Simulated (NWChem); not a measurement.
System: Al2F6; SMILES of its parts [F][Al]([F])[F].[F][Al]([F])[F]

```xyz
8

Al     0.0000     1.3787     0.0000
Al     0.0000    -1.3787     0.0000
F      0.0000     0.0000     1.1807
F      1.4429     2.1596     0.0000
F     -1.4429     2.1596     0.0000
F      0.0000     0.0000    -1.1807
F      1.4429    -2.1596     0.0000
F     -1.4429    -2.1596     0.0000
```
Atoms are numbered in this order, from 1.

Computed with NWChem. The geometry was optimised at B3LYP/6-31G* (spherical d). GIAO values for the isolated, static molecule; σ is the absolute isotropic shielding, δ = σ(reference) − σ with the isolated reference molecule computed at the same levels (19F: trichlorofluoromethane).

### Question
Estimate the computed values for PBE/pcSseg-1. Quantities: σ Al1 (ppm); δ F3 (ppm); δ F4 (ppm).

### Answer
```json
{
  "σ Al1 (ppm)": "510.1",
  "δ F3 (ppm)": "-227.9",
  "δ F4 (ppm)": "-245.4"
}
```
